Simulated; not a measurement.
Values are calculated unless marked as measured or tabulated.
Task: The mean radii <r> (bohr) of the occupied orbitals of an atom or ion are listed with their occupations. Code: a radial shooting solver on a logarithmic mesh with Libxc functionals. Model: scalar-relativistic Kohn-Sham, LDA (Slater exchange, Perdew-Wang correlation), spin-polarised, spherical densities, finite nucleus; Fermi nuclear charge, rms radius of each element as measured or else 0.836 A^(1/3) + 0.57 fm.

orbital  occ.      <r>
1s down     1  0.01241
1s up       1  0.01241
2s up       1  0.05202
2s down     1  0.05202
2p up       3  0.04937
2p down     3  0.04936
3s up       1   0.1344
3s down     1   0.1344
3p up       3   0.1401
3p down     3   0.1401
3d up       5   0.1279
3d down     5   0.1278
4s up       1   0.2891
4s down     1   0.2891
4p up       3   0.3142
4p down     3   0.3142
4d up       5   0.3249
4d down     5   0.3248
4f up       7   0.3157
4f down     7   0.3156
5s up       1   0.5893
5s down     1   0.5884
5p up       3   0.6669
5p down     3   0.6657
5d up       5   0.7720
5d down     5   0.7708
6s up       1    1.287
6s down     1    1.295
6p up       3    1.620
6p down     3    1.640
5f up       7    1.138
5f down     2    1.163
7s up       1    3.643
7s down     1    3.783
6d up       1    3.052

Name the element and its charge. Open shells, if any, are filled with parallel spins first.

Result: Z = 98, californium, charge 0: Cf in [Rn] 5f9 6d1 7s2. The 1s radius gives Z: for a bare nucleus <r> = (2 gamma + 1)/(2Z) with gamma = sqrt(1 - (Z/c)^2), 0.01223 bohr for Z = 98, and screening makes it slightly larger (0.01241 here). The occupations add up to 98, and the charge is Z minus that.

Run time: the calculation behind this needed 0.34 s of wall time on one thread (processor not recorded).
